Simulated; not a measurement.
All-electron atom: Am V in [Hg] 5f5 6p5.5 6f0.5 (fractional occupations, a model configuration).

All-electron calculation, scalar-relativistic Kohn-Sham, PBE, spin-polarised, spherical densities, finite nucleus; open shells are filled with parallel spins first (spin-orbit coupling, left out, can overturn this in heavy ions); Fermi nuclear charge, rms radius 5.9048 fm. Program: a radial shooting solver on a logarithmic mesh with Libxc functionals.

Energy parts (hartree):
| part | energy |
|---|---|
| total | -30362.5392 |
| kinetic | 36153.0892 |
| electron-nucleus | -77110.9073 |
| Hartree | 11093.9018 |
| exchange-correlation | -498.6228 |

Orbitals (lengths in bohr, moments of r in powers of bohr):
| orbital | occ. | eigenvalue (hartree) | <1/r> |
|---|---|---|---|
| 1s up | 1 | -4610.130 | 130.0 |
| 1s down | 1 | -4610.129 | 130.0 |
| 2s up | 1 | -874.2227 | 30.67 |
| 2s down | 1 | -874.2217 | 30.67 |
| 2p up | 3 | -718.7463 | 25.17 |
| 2p down | 3 | -718.7451 | 25.17 |
| 3s up | 1 | -224.3526 | 11.27 |
| 3s down | 1 | -224.3293 | 11.28 |
| 3p up | 3 | -181.5036 | 9.738 |
| 3p down | 3 | -181.4791 | 9.738 |
| 3d up | 5 | -146.0173 | 9.000 |
| 3d down | 5 | -145.9981 | 9.000 |
| 4s up | 1 | -59.53479 | 4.932 |
| 4s down | 1 | -59.51939 | 4.931 |
| 4p up | 3 | -45.54555 | 4.305 |
| 4p down | 3 | -45.53266 | 4.305 |
| 4d up | 5 | -32.05982 | 3.888 |
| 4d down | 5 | -32.04554 | 3.888 |
| 4f up | 7 | -18.00446 | 3.549 |
| 4f down | 7 | -17.98181 | 3.549 |
| 5s up | 1 | -14.77014 | 2.247 |
| 5s down | 1 | -14.69497 | 2.254 |
| 5p up | 3 | -10.37751 | 1.931 |
| 5p down | 3 | -10.27975 | 1.939 |
| 5d up | 5 | -5.90024 | 1.616 |
| 5d down | 5 | -5.78104 | 1.623 |
| 5f up | 5 | -1.81134 | 1.117 |
| 5f down | 0 | -1.68330 | 1.110 |
| 6s up | 1 | -3.55075 | 0.9876 |
| 6s down | 1 | -3.42622 | 0.9795 |
| 6p up | 3 | -2.42359 | 0.8047 |
| 6p down | 2.5 | -2.32309 | 0.7926 |
| 6f up | 0.5 | -0.63939 | 0.3276 |

The highest occupied level is 6f up at -17.399 eV. The configuration is held as typed, so some empty levels lie below it. The density falls to 0.001 e/bohr^3 at r = 3.82 bohr.

Time and hardware: the run behind this needed 0.44 s on one thread (processor not recorded).
